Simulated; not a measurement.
Consider the ligand exchange at the Si–N bond: `N[SiH](O)Cl` + CH₃OH → `CO[SiH](O)Cl` + NH₃.

Gas-phase electronic energies from the program, PBE0-D4/def2-TZVP geometries. CCSD(T)/CBS is the MP2 limit (def2-TZVPP, def2-QZVPP) plus CCSD(T) − MP2 in def2-TZVPP, frozen cores. This one scheme is used for every species. DFT in def2-TZVPP. Each species was taken in one conformer, which may not be the lowest.

```
             level  ΔE (eV)
            B2PLYP    -0.50
              PBE0    -0.44
    MP2/def2-TZVPP    -0.51
SCS-MP2/def2-TZVPP    -0.51
```

(1) What does CCSD(T)/CBS give? (Estimate.)

Largest T1 diagnostic among the species: 0.011.

Results:

(1) Computed: -0.50 eV. The listed levels differ from it by 0.00, 0.06, -0.01, -0.01 eV.

The D4 term adds −0.03 eV with B3LYP and −0.02 eV with PBE0; it sums over pairs of atoms, weighted by their polarisabilities, and B3LYP, whose exchange is more repulsive, gets the larger term.

B3LYP here is the variant with VWN-RPA as its local correlation; programs differ in this.

CCSD(T)/CBS has its own doubt, a few kJ/mol and more with outer-core shells, so smaller differences from it don't rank the levels.

Wall-clock times of runs on species here (4 to 10 atoms): PBE0-D4/def2-TZVPP single point (4 runs), 0.46 to 4.4 s each; CCSD(T)/def2-QZVPP single point (2 runs), 10 to 87 s each. They ran on 2 threads of AMD EPYC 7R13 (where recorded). Some hosts were shared, and the program was a development build.
